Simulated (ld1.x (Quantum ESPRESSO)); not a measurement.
# Logarithmic derivatives: gadolinium, TM semilocal

Gd, norm-conserving Troullier–Martins (semilocal form), made with ld1.x (Quantum ESPRESSO) 7.5 (LDA (PZ), non-relativistic). Core [Kr] 4d10, reference 4f7 5s2 5p6 5d1 6s2 6p0. Waves: 5s (bound): rc 1.45 bohr; 5p (bound): rc 2.45 bohr; 5d (bound): rc 2.15 bohr; 4f (bound): rc 0.85 bohr. Local part: the f channel. Core correction: Bessel-smoothed model core, default radius (core density twice the valence density).

Occupied shells without a wave of their own: 6s. They enter only through the test configuration that unscreens the potential, and ld1.x also counts them in the model core charge.

The phase is arctan(r·u′/u) with u = r·R(r), unwrapped; energies in Ry, scanned from -5 to 5 Ry. A pole is an energy at which the radial function vanishes at the test radius. The pseudo phase is shifted by a multiple of π to meet the all-electron one at the reference energy, and phase errors are pseudo minus all-electron; the curves can meet again beyond the range given. Levels narrower than the energy grid can be missing from the lists of poles.

```json
{"channel": "s", "radius (bohr)": "2.64", "reference energy (Ry)": "-3.22", "poles, all-electron": "-3.04, 4.32", "poles, pseudo": "-3.04, 4.04", "unbroken range about the reference energy with phases within 0.05 rad": "below 0.3", "phase error 1 Ry above the reference energy (rad)": "-0.001"}
{"channel": "p", "radius (bohr)": "2.64", "reference energy (Ry)": "-1.96", "poles, all-electron": "-1.62", "poles, pseudo": "-1.62, 4.31", "unbroken range about the reference energy with phases within 0.05 rad": "below 0.2", "phase error 1 Ry above the reference energy (rad)": "-0.008"}
{"channel": "d", "radius (bohr)": "2.64", "reference energy (Ry)": "-0.25", "poles, all-electron": "0.83", "poles, pseudo": "0.82", "unbroken range about the reference energy with phases within 0.05 rad": "below 3.1", "phase error 1 Ry above the reference energy (rad)": "-0.001"}
{"channel": "f", "radius (bohr)": "2.64", "reference energy (Ry)": "-0.98", "poles, all-electron": "-0.94, 4.01", "poles, pseudo": "-0.94, 4.04", "unbroken range about the reference energy with phases within 0.05 rad": "the whole range", "phase error 1 Ry above the reference energy (rad)": "+0.000"}
```

A Bessel basis up to 400 Ry misses an occupied level by 0.12 Ry, so cutoffs and ghosts were not judged. ld1.x takes every shell without a wave as core, so the model core holds the 6s electrons as well and exchange and correlation see them twice. This cancels in the reference configuration, but the file is broken for other ones, and its errors say nothing about a proper core correction.

Phases in the s channel:

```tsv
E (Ry)	all-electron	pseudo
-5.00	1.357	1.357
-4.48	1.327	1.327
-3.96	1.260	1.260
-3.44	0.636	0.635
-2.92	-1.635	-1.635
-2.40	-1.745	-1.746
-1.88	-1.804	-1.805
-1.36	-1.864	-1.865
-0.84	-1.946	-1.950
-0.32	-2.086	-2.096
0.20	-2.396	-2.430
0.72	-3.183	-3.278
1.24	-4.021	-4.081
1.76	-4.359	-4.390
2.28	-4.507	-4.528
2.80	-4.590	-4.607
3.32	-4.643	-4.659
3.84	-4.683	-4.699
4.36	-4.715	-4.732
4.88	-4.743	-4.763
```

Cost: the run behind this took 2.4 s on one thread (processor not recorded).
